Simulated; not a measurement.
Fm7+, 93 electrons, occupied as [Rn] 5f7. All-electron calculation, scalar-relativistic Kohn-Sham, PBEsol, spin-unpolarised, spherical densities, finite nucleus; Fermi nuclear charge, rms radius 5.89 fm (estimated from 0.836 A^(1/3) + 0.57 fm). Program: a radial shooting solver on a logarithmic mesh with Libxc functionals. Some entries of the table are withheld. Estimate them.

| orbital | occ. | eigenvalue (Ry) | <1/r> (bohr^-1) | <r> (bohr) |
|---|---|---|---|---|
| 1s | 2 | -10482.87 | 143.7 | 0.01200 |
| 2s | 2 | -2032.475 | (1) | 0.05033 |
| 2p | 6 | -1635.816 | 26.91 | 0.04812 |
| 3s | 2 | -532.7189 | 12.40 | 0.1302 |
| 3p | 6 | -424.6703 | 10.45 | 0.1364 |
| 3d | 10 | -342.6098 | (2) | 0.1247 |
| 4s | 2 | -148.0985 | 5.436 | 0.2794 |
| 4p | 6 | -112.9115 | 4.666 | 0.3047 |
| 4d | 10 | -81.65389 | 4.209 | 0.3148 |
| 4f | 14 | -50.05270 | (3) | 0.3044 |
| 5s | 2 | -40.31832 | 2.526 | 0.5652 |
| 5p | 6 | -28.94658 | 2.151 | 0.6393 |
| 5d | 10 | -18.11592 | 1.824 | (4) |
| 6s | 2 | -11.63694 | 1.142 | 1.172 |
| 6p | 6 | -8.53270 | 0.9384 | 1.391 |
| 5f | 7 | -7.99315 | 1.377 | 0.9406 |
| 6d | 0 | -5.59845 | (5) | 1.756 |
| 7s | 0 | -4.95527 | 0.5663 | (6) |

Answer. 
(1) 2s <1/r> (bohr^-1): 33.93
(2) 3d <1/r> (bohr^-1): 9.592
(3) 4f <1/r> (bohr^-1): 3.872
(4) 5d <r> (bohr): 0.7309
(5) 6d <1/r> (bohr^-1): 0.7292
(6) 7s <r> (bohr): 2.303

Run time: the calculation behind this took 0.22 s of wall time on one thread (processor not recorded).
